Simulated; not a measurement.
Reaction (formal exchange of groups at a B–B bond): `CBBOC` + CH₃NH₂ → `COBCN` + `BC`

Program: an electronic-structure code. Geometries: PBE0-D4/def2-TZVP. ΔE: electronic, gas phase. CBS: MP2 limit from def2 TZ/QZ plus the TZ coupled-cluster correction, frozen cores. This one scheme is used for every species. DFT in def2-TZVPP. One conformer a species, not always the lowest.

Task: Is it downhill or uphill in electronic energy at CCSD(T)/CBS, and by how much? (Estimate.)

Result: the program gave: Downhill: ΔE = -26.6 kJ/mol.

Task: What do these levels give: ωB97X-V, MP2/def2-TZVPP, HF/def2-QZVPP, SCS-MP2/def2-QZVPP, HF/CBS(def2), CCSD/CBS(def2)? (An estimate is asked.)

Result: the program gave: ωB97X-V -26.0, MP2/def2-TZVPP -31.1, HF/def2-QZVPP -33.8, SCS-MP2/def2-QZVPP -30.1, HF/CBS(def2) -33.8, CCSD/CBS(def2) -27.4 kJ/mol.

Largest T1 diagnostic among the species: 0.013.

From PBE to PBE0 (25 % exact exchange), in def2-TZVPP and without D4, ΔE moves by −4.2 kJ/mol.

Wall times of runs on species here (7 to 13 atoms): PBE0-D4/def2-TZVPP single point (4 runs), 1.1 to 2.6 s each; CCSD(T)/def2-TZVPP single point (4 runs), 7 s to 3.5 min each. They ran on 2 to 4 threads of Arm Neoverse V1 (where recorded). Some hosts were shared, and the program was a development build.
